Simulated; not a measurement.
Consider the hydrogenolysis of a C–O bond: `CC(O)[SeH]` + H₂ → `CC[SeH]` + H₂O.

Computed with an electronic-structure code on PBE0-D4/def2-TZVP structures; ΔE is electronic, products minus reactants. CCSD(T)/CBS is the MP2 limit (def2-TZVPP, def2-QZVPP) plus CCSD(T) − MP2 in def2-TZVPP, frozen cores. This one scheme is used for every species. For Se outer-core shells are correlated without core-valence functions, which leaves a few kJ/mol of doubt a bond. Scalar relativity is left out up to krypton. One conformer a species, not always the lowest.

| species | MP2/def2-TZVPP energy (Eh) |
| --- | --- |
| `CC(O)[SeH]` | -2554.85455 |
| H₂ | -1.16460 |
| `CC[SeH]` | -2479.73602 |
| H₂O | -76.32349 |

Problem. Work out ΔE.

Solution. ΔE = (-2479.73602) + (-76.32349) − (-2554.85455) − (-1.16460) = -0.04036 Eh = -1.10 eV. CCSD(T)/CBS gives -1.11 eV.

Largest T1 diagnostic among the species: 0.010.

In def2-TZVPP, CCSD(T) changes the Hartree–Fock value by +0.15 eV (the triples alone add +0.05 eV) and MP2 changes it by +0.14 eV. From PBE to PBE0 (25 % exact exchange), in def2-TZVPP and without D4, ΔE moves by −0.07 eV.

Wall times of runs on species here (2 to 10 atoms): CCSD(T)/def2-QZVPP single point (2 runs), 0.15 to 1.4 s each on 2 threads; CCSD(T)/def2-TZVPP single point (4 runs), 0.1 s to 1.9 min each on 2 to 4 threads. The processor was Arm Neoverse V2 (where recorded). Some hosts were shared, and the program was a development build.
